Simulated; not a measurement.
Values are calculated unless marked as measured or tabulated.
Am+, 94 electrons, occupied as [Rn] 5f8 (not the ground configuration). Code: a radial shooting solver on a logarithmic mesh with Libxc functionals. Model: Dirac Kohn-Sham, PBE, spin-unpolarised, spherical densities, point nucleus; open shells fill j = l - 1/2 first.

X-ray form factor f0, the Fourier transform of the density (f0(0) = 94):

sin(theta)/lambda (1/angstrom),f0 (electrons)
0.05,92.829
0.1,89.688
0.15,85.347
0.2,80.530
0.25,75.737
0.3,71.246
0.4,63.483
0.5,57.157
0.6,51.857
0.8,43.376
1,36.941
1.25,30.724
1.5,25.736
2,18.660

Cost: the run behind this took 0.19 s of wall time on one thread (processor not recorded).
